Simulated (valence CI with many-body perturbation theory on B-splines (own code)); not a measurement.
E1 line list for Bh⁷⁵⁺

Calculated by valence CI with perturbative core correlation (CI+MBPT): four valence electrons over a frozen Dirac-Fock core [Ar] 3d10, a basis of 11 s, 11 p, 10 d, 8 f, 5 g, 2 h functions for each j, with the one-electron correlation potential Σ1 (screened to all orders), the two-electron term Σ2, the three-electron term Σ3, Breit, model QED; selected single and double excitations, second order for the rest, scaled by the run's own slope (own B-spline code, finite nucleus).

The last digits are not significant, and no measured levels were compared; by estimate large intervals hold to a few tenths of a per cent, small ones and those within an open d or f shell to about a per cent. Among the levels kept, up to 570 cm⁻¹ of a level comes from second order outside the variational space, and about a tenth of that is noise between levels of different J, which matters for small intervals.

Lines 51 to 100 of 571 in falling wavelength, among levels below 20379 × 10³ cm⁻¹, chosen from the strongest by gf and those to the six lowest levels. Wavelengths and rates use the calculated energies. Electric multipoles are in the length gauge, E1 and E2 with the static RPA response of the core. Weak lines are less certain than strong ones. Lines between different terms over intervals too small for the method are left out, as are lines whose strength nearly cancels. Where a level lies close to another of its J and parity, the split of strength between their lines is uncertain. The highest levels of a list are the least certain.

Levels are named by their leading jj configuration (3d3/2^4 stands for four electrons in 3d with j = 3/2), which in mixed levels can hold well under half, so a name can repeat and another be missing. Letters in brackets count levels of one name in rising energy.

| λ vac (nm) | Upper | Lower | A (s⁻¹) | S (a.u.) with core polarisation | S without |
| --- | --- | --- | --- | --- | --- |
| 6.030 | (4s 4p1/2 4p3/2 4f7/2) J=4 [c] | (4s^2 4p3/2 4f7/2) J=4 | 3.49e+10 | 3.40e-02 | 3.56e-02 |
| 6.023 | (4s 4p1/2 4p3/2 4d5/2) J=3 [d] | (4s^2 4p3/2 4d5/2) J=3 | 5.77e+10 | 4.35e-02 | 4.57e-02 |
| 6.017 | (4s 4p1/2 4d3/2 4d5/2) J=3 [c] | (4s^2 4d3/2 4d5/2) J=4 | 4.40e+10 | 3.31e-02 | 3.47e-02 |
| 6.007 | (4s 4p1/2 4p3/2 4f7/2) J=3 [c] | (4s^2 4p3/2 4f7/2) J=4 | 7.27e+10 | 5.44e-02 | 5.71e-02 |
| 6.004 | (4p1/2^2 4d3/2^2) J=2 | (4s 4p1/2 4d3/2^2) J=3 | 1.21e+11 | 6.48e-02 | 6.80e-02 |
| 5.979 | (4s 4p1/2 4p3/2 4f7/2) J=4 [c] | (4s^2 4p3/2 4f7/2) J=3 | 3.07e+10 | 2.91e-02 | 3.05e-02 |
| 5.973 | (4s 4p1/2 4p3/2 4d5/2) J=4 [b] | (4s^2 4p3/2 4d5/2) J=4 | 3.51e+10 | 3.33e-02 | 3.49e-02 |
| 5.956 | (4s 4p1/2 4p3/2 4f7/2) J=5 [c] | (4s^2 4p3/2 4f7/2) J=5 | 5.91e+10 | 6.78e-02 | 7.11e-02 |
| 5.941 | (4s 4p1/2 4p3/2 4d5/2) J=2 [d] | (4s^2 4p3/2 4d5/2) J=3 | 7.60e+10 | 3.93e-02 | 4.13e-02 |
| 5.917 | (4s 4p1/2 4p3/2 4f5/2) J=3 [e] | (4s^2 4p3/2 4f5/2) J=4 | 7.20e+10 | 5.15e-02 | 5.40e-02 |
| 5.899 | (4s 4p1/2 4p3/2 4f7/2) J=4 [d] | (4s^2 4p3/2 4f7/2) J=5 | 6.61e+10 | 6.02e-02 | 6.32e-02 |
| 5.894 | (4p1/2^2 4p3/2 4d5/2) J=2 | (4s 4p1/2 4p3/2 4d5/2) J=3 [b] | 8.03e+10 | 4.06e-02 | 4.26e-02 |
| 5.891 | (4s 4p1/2 4p3/2^2) J=2 [b] | (4s^2 4p3/2^2) J=2 | 5.25e+10 | 2.65e-02 | 2.78e-02 |
| 5.890 | (4p1/2^2 4p3/2 4d5/2) J=3 | (4s 4p1/2 4p3/2 4d5/2) J=4 [c] | 6.99e+10 | 4.93e-02 | 5.18e-02 |
| 5.847 | (4s 4p1/2^2 4p3/2) J=1 | (4s^2 4p1/2 4p3/2) J=2 | 1.21e+11 | 3.58e-02 | 3.75e-02 |
| 5.785 | (4p1/2^2 4p3/2^2) J=2 | (4s 4p1/2 4p3/2^2) J=3 | 9.19e+10 | 4.39e-02 | 4.61e-02 |
| 5.777 | (4s 4p1/2 4p3/2 4d5/2) J=3 [c] | (4s^2 4p3/2 4d5/2) J=4 | 7.62e+10 | 5.08e-02 | 5.33e-02 |
| 5.701 | (4p1/2^2 4p3/2 4d5/2) J=2 | (4s 4p1/2 4p3/2 4d5/2) J=3 [a] | 5.04e+10 | 2.31e-02 | 2.42e-02 |
| 5.692 | (4s 4p1/2 4p3/2 4d5/2) J=4 [c] | (4s^2 4p3/2 4d5/2) J=4 | 3.17e+10 | 2.60e-02 | 2.73e-02 |
| 5.673 | (4s 4p1/2 4p3/2 4d3/2) J=2 [d] | (4s^2 4p3/2 4d3/2) J=3 | 8.47e+10 | 3.82e-02 | 4.00e-02 |
| 5.669 | (4s 4p1/2^2 4p3/2) J=1 | (4s^2 4p1/2 4p3/2) J=1 | 3.66e+10 | 9.86e-03 | 1.03e-02 |
| 5.668 | (4p1/2^2 4p3/2 4d5/2) J=4 | (4s 4p1/2 4p3/2 4d5/2) J=5 | 1.38e+11 | 1.12e-01 | 1.17e-01 |
| 5.617 | (4p1/2^2 4p3/2 4d5/2) J=3 | (4s 4p1/2 4p3/2 4d5/2) J=4 [b] | 5.91e+10 | 3.62e-02 | 3.80e-02 |
| 5.603 | (4p1/2^2 4p3/2 4d3/2) J=3 | (4s 4p1/2 4p3/2 4d3/2) J=4 | 1.60e+11 | 9.73e-02 | 1.02e-01 |
| 5.566 | (4p1/2^2 4d3/2^2) J=2 | (4s 4p1/2 4d3/2^2) J=2 [a] | 5.61e+10 | 2.39e-02 | 2.50e-02 |
| 5.537 | (4p1/2^2 4p3/2 4d3/2) J=2 | (4s 4p1/2 4p3/2 4d3/2) J=3 [a] | 1.08e+11 | 4.51e-02 | 4.73e-02 |
| 5.246 | (4p1/2^2 4p3/2 4d5/2) J=4 | (4s 4p1/2 4p3/2 4d5/2) J=4 [a] | 5.51e+10 | 3.53e-02 | 3.70e-02 |
| 5.181 | (4p1/2^2 4p3/2 4d3/2) J=1 | (4s 4p1/2 4p3/2 4d3/2) J=2 [a] | 1.04e+11 | 2.14e-02 | 2.25e-02 |
| 4.882 | (4s 4p1/2^2 4d3/2) J=1 | (4s 4p1/2^2 4p3/2) J=1 | 6.66e+10 | 1.15e-02 | 1.20e-02 |
| 4.749 | (4s 4p1/2^2 4d3/2) J=2 | (4s 4p1/2^2 4p3/2) J=1 | 1.40e+10 | 3.71e-03 | 3.88e-03 |
| 4.620 | (4s^2 4p1/2 4d3/2) J=2 | (4s^2 4p1/2 4p3/2) J=2 | 5.99e+10 | 1.46e-02 | 1.52e-02 |
| 4.599 | (4s 4p1/2 4d3/2 4d5/2) J=4 [b] | (4s 4p1/2 4p3/2 4d5/2) J=4 [b] | 5.88e+10 | 2.54e-02 | 2.65e-02 |
| 4.509 | (4s^2 4p1/2 4d3/2) J=2 | (4s^2 4p1/2 4p3/2) J=1 | 3.88e+09 | 8.77e-04 | 9.09e-04 |
| 4.473 | (4s 4p1/2^2 4d3/2) J=1 | (4s 4p1/2^2 4p3/2) J=2 | 1.95e+10 | 2.59e-03 | 2.70e-03 |
| 4.361 | (4s 4p1/2^2 4d3/2) J=2 | (4s 4p1/2^2 4p3/2) J=2 | 7.10e+10 | 1.45e-02 | 1.51e-02 |
| 4.350 | (4s 4p1/2 4d3/2 4d5/2) J=5 | (4s 4p1/2 4p3/2 4d5/2) J=5 | 7.98e+10 | 3.57e-02 | 3.71e-02 |
| 4.022 | (4s^2 4p1/2 4d3/2) J=1 | (4s^2 4p1/2 4p3/2) J=1 | 4.39e+10 | 4.23e-03 | 4.39e-03 |
| 3.887 | (4s^2 4d3/2 4f7/2) J=5 | (4s^2 4p3/2 4f5/2) J=4 | 6.76e+10 | 2.16e-02 | 2.23e-02 |
| 3.817 | (4s 4p1/2 4p3/2 4f7/2) J=5 [b] | (4s 4p1/2 4p3/2 4d5/2) J=4 [c] | 5.34e+10 | 1.61e-02 | 1.66e-02 |
| 3.816 | (4s 4p1/2 4p3/2 4f7/2) J=3 [c] | (4s 4p1/2 4p3/2 4d5/2) J=2 [d] | 2.51e+11 | 4.82e-02 | 4.99e-02 |
| 3.810 | (4s^2 4p3/2 4f7/2) J=3 | (4s^2 4p3/2 4d5/2) J=3 | 1.08e+11 | 2.07e-02 | 2.15e-02 |
| 3.792 | (4s 4p1/2 4p3/2 4f7/2) J=4 [c] | (4s 4p1/2 4p3/2 4d5/2) J=3 [d] | 1.94e+11 | 4.70e-02 | 4.87e-02 |
| 3.789 | (4s^2 4p3/2 4f7/2) J=4 | (4s^2 4p3/2 4d5/2) J=3 | 2.94e+11 | 7.10e-02 | 7.36e-02 |
| 3.783 | (4s^2 4d3/2 4f7/2) J=4 | (4s^2 4p3/2 4f5/2) J=3 | 1.44e+11 | 3.46e-02 | 3.59e-02 |
| 3.777 | (4s 4p1/2 4p3/2 4f7/2) J=1 | (4s 4p1/2 4p3/2 4d5/2) J=0 | 2.57e+11 | 2.05e-02 | 2.13e-02 |
| 3.766 | (4s 4p1/2 4p3/2 4f7/2) J=4 [d] | (4s 4p1/2 4p3/2 4d5/2) J=3 [d] | 7.18e+10 | 1.70e-02 | 1.76e-02 |
| 3.745 | (4s^2 4d3/2 4f7/2) J=3 | (4s^2 4p3/2 4f5/2) J=2 | 1.07e+11 | 1.94e-02 | 2.01e-02 |
| 3.728 | (4s^2 4p3/2 4f7/2) J=2 | (4s^2 4p3/2 4d5/2) J=1 | 4.26e+11 | 5.45e-02 | 5.65e-02 |
| 3.723 | (4s 4p1/2 4p3/2 4f7/2) J=4 [a] | (4s 4p1/2 4p3/2 4d5/2) J=3 [a] | 2.76e+11 | 6.32e-02 | 6.54e-02 |
| 3.711 | (4s 4p1/2 4p3/2 4f7/2) J=2 [b] | (4s 4p1/2 4p3/2 4d5/2) J=1 [b] | 2.62e+11 | 3.31e-02 | 3.43e-02 |

Timing: the run behind this took 2.6 min (wall time) on one thread of Arm Neoverse V1. The host was shared, so the time is rough.
